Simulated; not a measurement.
Calculated with an electronic-structure code (gas phase, PBE0-D4/def2-TZVP geometries, no zero-point term in ΔE). CCSD(T)/CBS adds triple-zeta CCSD(T) − MP2 to the extrapolated MP2 energy (def2 sets, frozen cores). Functionals use def2-TZVPP. For Se outer-core shells are correlated without core-valence functions, which leaves a few kJ/mol of doubt a bond. Scalar relativity is left out up to krypton. One conformer a species, not always the lowest.

Reaction (redistribution): `CCBB[SiH3]` + `F[SiH2][SeH]` → `CCB[SeH]` + `F[SiH2]B[SiH3]`

`CCBB[SiH3]`:

```xyz
15

C     0.766    2.191   -1.363
C     0.066    0.887   -0.997
B     0.598    0.131    0.266
B     0.460   -1.440    0.655
Si   -1.206   -2.148    1.543
H     1.799    2.010   -1.671
H     0.797    2.871   -0.509
H     0.265    2.704   -2.187
H    -0.031    0.234   -1.871
H    -0.977    1.104   -0.701
H     1.093    0.808    1.142
H     1.326   -2.249    0.471
H    -0.894   -3.011    2.717
H    -2.166   -1.099    1.983
H    -1.896   -2.991    0.521
```

`F[SiH2][SeH]`:

```xyz
6

F     0.330    0.692   -1.635
Si   -0.225   -0.237   -0.459
Se    1.103   -0.190    1.367
H    -1.581    0.253   -0.132
H    -0.215   -1.637   -0.935
H     0.589    1.119    1.794
```

`CCB[SeH]`:

```xyz
11

C     0.758   -1.121    0.670
C     0.107    0.245    0.450
B    -0.980    0.255   -0.668
Se   -1.222    1.637   -1.971
H     1.321   -1.437   -0.211
H     1.451   -1.103    1.515
H     0.007   -1.889    0.870
H     0.868    1.016    0.300
H    -0.428    0.533    1.369
H    -1.782   -0.628   -0.770
H    -0.099    2.492   -1.552
```

`F[SiH2]B[SiH3]`:

```xyz
10

F    -1.581    1.747    0.447
Si   -1.614    0.481   -0.543
B     0.065   -0.596   -0.491
Si    1.638   -0.225    0.692
H    -2.785   -0.351   -0.150
H    -1.834    1.004   -1.921
H     0.074   -1.570   -1.190
H     1.286   -0.912    1.974
H     1.831    1.220    0.984
H     2.920   -0.797    0.198
```

```
 level  ΔE (kcal/mol)
PBE-D4           -0.1
   PBE            0.1
```

(1) What does CCSD(T)/CBS give? (An estimate is asked.)

Largest T1 diagnostic among the species: 0.013.

Results:

(1) Computed: -1.1 kcal/mol. The listed levels differ from it by 1.0, 1.2 kcal/mol.

In def2-TZVPP, CCSD(T) changes the Hartree–Fock value by −2.3 kcal/mol (the triples alone add −0.4 kcal/mol) and MP2 changes it by −1.7 kcal/mol.

CCSD(T)/CBS has its own doubt, a few kJ/mol and more with outer-core shells, so smaller differences from it don't rank the levels.

Wall times of runs on species here (6 to 15 atoms): PBE-D4/def2-TZVPP single point (4 runs), 2.5 to 4.5 s each on 2 to 4 threads; PBE0-D4/def2-TZVPP single point (4 runs), 2.9 to 4.2 s each on 2 to 4 threads; PBE0-D4/def2-TZVP relaxation (4 runs), 18 to 60 s each on 2 to 4 threads; PBE0-D4/def2-TZVP vibrational analysis (2 runs), 82 s to 2.7 min each on 2 threads; CCSD(T)/def2-TZVPP single point (4 runs), 60 s to 12 min each on 2 to 4 threads. They ran on Arm Neoverse V1 or Arm Neoverse V2 (where recorded). Some hosts were shared with other jobs. The program was a development build.
